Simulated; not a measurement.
The numbers below are computed, except where a source is named.
Q: The actinium ion Ac+, [Rn] 7s2. Code: a radial shooting solver on a logarithmic mesh with Libxc functionals. Model: non-relativistic Kohn-Sham, exchange-only PBE, spin-polarised, spherical densities, point nucleus. Every spin shell is full or empty, so the densities are truly spherical. Functionals are evaluated on that one density, not self-consistently. Rank these orbital-free kinetic functionals by their error against the exact value of the orbitals, and give that value: Thomas-Fermi, von Weizsacker, TF + vW/9, APBEK, revAPBEK, Perdew 92, Thakkar, Pearson, DePristo-Kress.

A: Exact: 23720.4 hartree. From best to worst, with 100 (|E| - |E exact|)/|E exact| (equal figures are ties): APBEK +0.06, DePristo-Kress -0.19, revAPBEK +0.19, Perdew 92 -0.64, TF + vW/9 -0.65, Pearson -0.79, Thakkar -0.79, Thomas-Fermi -4.45, von Weizsacker -65.85.

The calculation behind this needed 0.44 s on one thread (processor not recorded).
